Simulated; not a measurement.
Reaction (atomization): `B[Si@@H]1C[C@H]1F` → B• + 2 C• + F• + 6 H• + Si•

Calculated with an electronic-structure code (gas phase, PBE0-D4/def2-TZVP geometries, no zero-point term in ΔE). CBS: MP2 limit from def2 TZ/QZ plus the TZ coupled-cluster correction, frozen cores. This one scheme is used for every species, atoms too. Functionals use def2-TZVPP. B3LYP here is the variant with VWN-RPA as its local correlation; programs differ in this. No spin–orbit coupling; open shells (•) take unrestricted orbitals. Spin–orbit coupling would lower the free atoms: a little for B, C, F, Si.

`B[Si@@H]1C[C@H]1F`:

Cartesian coordinates in Å:
```
B -0.557 1.612 1.260
Si 0.414 0.006 0.732
C 0.711 -0.321 -1.121
C -0.459 -1.064 -0.609
F -0.338 -2.422 -0.539
H -0.506 2.089 2.353
H -1.263 2.124 0.441
H 1.314 -0.804 1.579
H 0.540 0.475 -1.837
H 1.592 -0.925 -1.316
H -1.449 -0.771 -0.942
```

**Question.** What is ΔE at CCSD(T)/CBS? (An estimate is asked.)

**Answer.** The program gave: +3913.1 kJ/mol.

**Question.** What do these levels give: r2SCAN-D4, PBE0-D4, ωB97X-V, PBE, r2SCAN, B3LYP, HF/def2-TZVPP, MP2/def2-TZVPP, CCSD/def2-TZVPP, SCS-MP2/def2-QZVPP, MP2/CBS(def2), CCSD/CBS(def2)? (Best estimate.)

**Answer.** The program gave: r2SCAN-D4 3966.9, PBE0-D4 3958.0, ωB97X-V 3944.2, PBE 4008.6, r2SCAN 3961.9, B3LYP 3900.7, HF/def2-TZVPP 2893.3, MP2/def2-TZVPP 3879.7, CCSD/def2-TZVPP 3757.8, SCS-MP2/def2-QZVPP 3915.9, MP2/CBS(def2) 3974.5, CCSD/CBS(def2) 3852.6 kJ/mol.

Largest T1 diagnostic among the species: 0.017.

In def2-TZVPP, CCSD(T) changes the Hartree–Fock value by +925.0 kJ/mol (the triples alone add +60.6 kJ/mol) and MP2 changes it by +986.4 kJ/mol; breaking electron pairs costs correlation energy, which Hartree–Fock lacks. The D4 term adds +33.1 kJ/mol with B3LYP and +17.3 kJ/mol with PBE0; it sums over pairs of atoms, weighted by their polarisabilities, and B3LYP, whose exchange is more repulsive, gets the larger term. From PBE to PBE0 (25 % exact exchange), in def2-TZVPP and without D4, ΔE moves by −67.9 kJ/mol: exact exchange takes away binding that semilocal exchange gives to molecules.

For atomizations the MP2-based limit and the directly extrapolated one differ by several kJ/mol either way, and by 10 to 25 for some Ge, Se and Sn compounds, so smaller differences from it don't rank the levels.

Wall-clock times of runs on species here (11 atoms): PBE0-D4/def2-TZVPP single point, 2.7 s; r2SCAN-D4/def2-TZVPP single point, 5 s; wB97X-V/def2-TZVPP single point, 7.5 s; MP2/def2-QZVPP single point, 22 s; PBE0-D4/def2-TZVP relaxation, 36 s; CCSD(T)/def2-TZVPP single point, 2.3 min. They ran on 4 threads of Arm Neoverse V1. The hosts were shared with other jobs. The program was a development build.
